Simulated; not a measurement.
## Abstraction of Br: C2H5BrMg + CBrCl2 → C2H5Mg + CBr2Cl2

Species: C2H5BrMg `C[CH2][Mg][Br]`, singlet; CBrCl2 `Cl[C](Cl)Br`, doublet; C2H5Mg `C[CH2][Mg]`, doublet; CBr2Cl2 (dibromodichloromethane) `ClC(Cl)(Br)Br`, singlet. A radical takes Br: the energy is the difference in strength between the Mg–Br bond broken and the C–Br bond made.

Shapes, held fixed at every level: PBE0-D4/def2-TZVP. Programs: an electronic-structure code. The zero-point and thermal change to 298 K, harmonic and unscaled (PBE0-D4/def2-TZVP), is -1.5 kJ/mol.

Q: Estimate ΔH(298 K) of this reaction.

A: The highest level, CCSD(T)/def2-TZVPP, gives ΔH(298 K) = +191.2 kJ/mol; the levels span +171.3 to +207.1. The column of differences is taken from that level and isn't an error. No measured value is set beside it here. Open shells run unrestricted. Relativity is left out for Br. Outer-core shells of Br, Mg are correlated in most correlated rows, in sets that cover them unevenly. Core time is wall time times threads, on shared x86 and Arm servers, and rough.

| level | kind | ΔH(298 K) (kJ/mol) | less CCSD(T)/def2-TZVPP | core time (sum over the molecules) |
| --- | --- | --- | --- | --- |
| MP2/def2-SVP | perturbation theory | +193.5 | +2.3 | – |
| MP2/def2-TZVPP | perturbation theory | +171.3 | -19.9 | – |
| PBE-D4/def2-TZVPP | GGA | +176.2 | -15.0 | 29 s |
| B3LYP-D4/def2-TZVPP | global hybrid | +193.7 | +2.5 | 54 s |
| wB97M-V/def2-TZVPP | range-separated hybrid | +199.3 | +8.1 | 2.3 min |
| wB97X-V/def2-TZVPP | range-separated hybrid | +207.1 | +15.9 | 97 s |
| CCSD(T)/def2-TZVPP | coupled cluster or CI | +191.2 | 0.0 | 18 min |

Time and hardware: 28 timed runs behind this (inputs of 4 to 9 atoms) took 1.9 s to 2.1 min of wall time each (median 7.3 s), on 2 to 4 threads of Arm Neoverse V1 or Intel Xeon Platinum 8175M (where recorded). Of these: PBE-D4/def2-TZVPP single point (4 runs), 1.9 to 2.5 s each; CCSD(T)/def2-TZVPP single point (4 runs), 41 s to 2.1 min each. The times give a sense of scale, and aren't a controlled comparison. Some hosts were shared, so the times are rough. The program was a development build.
